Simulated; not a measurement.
Reactions of C2H6ClNSi (`NC=C[SiH2]Cl`).

Computed with an electronic-structure code on PBE0-D4/def2-TZVP structures; ΔE is electronic, products minus reactants. CBS: MP2 limit from def2 TZ/QZ plus the TZ coupled-cluster correction, frozen cores. This one scheme is used for every species, atoms too. Double bonds are as drawn, so ΔE can hold a change between cis and trans. DFT in def2-TZVPP. No spin–orbit coupling; open shells (•) take unrestricted orbitals. Spin–orbit coupling would lower the free atoms: a little for C, Cl, Si. def2 core potentials past Kr. Bonds to I are less sure, by a few kJ/mol each and by 10 to 20 or more in all where they break to atoms, as the def2 sets lack core-valence functions. One conformer a species, not always the lowest.

```tsv
reaction	ωB97M-V (kcal/mol)	PBE0-D4 (kcal/mol)	HF/CBS(def2) (kcal/mol)	CCSD(T)/CBS(def2) (kcal/mol)
`N/C=C/[SiH2]Cl` + `CN([SiH3])[SiH2]Cl` → `CN([SiH2]Cl)[SiH2]Cl` + `N/C=C/[SiH3]`	-0.8	-0.7	-0.1	-0.9
`N/C=C/[SiH2]Cl` → `C/C(Cl)=N\[SiH3]`	24.7	25.1	25.3	24.4
`N/C=C/[SiH2]Cl` + HI → `N/C=C\[SiH2]I` + HCl	3.5	1.8	6.6	2.0
`N/C=C/[SiH2]Cl` + `F[Si](F)(Cl)O[SiH3]` → `F[Si](F)(Cl)O[SiH2]Cl` + `N/C=C/[SiH3]`	-0.5	-0.5	1.1	-0.5
`N/C=C/[SiH2]Cl` + `O[SiH2]O` → `O[SiH](O)/C=C\[SiH2]Cl` + NH₃	-7.1	-5.1	-2.4	-8.5
`N/C=C/[SiH2]Cl` + H–F → `N/C=C\F` + `[SiH3]Cl`	24.2	25.4	20.6	26.6
`N/C=C/[SiH2]Cl` → `CN(C)[Si]Cl`	-2.8	-0.8	5.2	-1.6
`N/C=C/[SiH2]Cl` + H₂ → `C=C[SiH2]Cl` + NH₃	-9.5	-7.5	-14.3	-11.4
`N/C=C/[SiH2]Cl` → `C[Si]1(Cl)CN1`	-1.1	-0.9	7.1	-0.5
`N/C=C/[SiH2]Cl` → 2 C• + Cl• + 6 H• + N• + Si•	973.7	973.6	704.0	968.0
```

Largest T1 diagnostic: 0.013, for `CN(C)[Si]Cl`.

Wall times of runs on species here (2 to 14 atoms): PBE0-D4/def2-TZVPP single point (20 runs), 0.05 to 4.7 s each on 2 to 4 threads, plus one NVIDIA H100 GPU for 3 of the runs; PBE0-D4/def2-TZVP vibrational analysis (16 runs), 0.15 s to 3.1 min each on 2 to 4 threads, plus one NVIDIA H100 GPU for one of the runs. They ran on various AMD EPYC, Arm Neoverse and Intel Xeon processors (where recorded). Some hosts and some GPUs were shared, so the times are rough. The program was a development build.
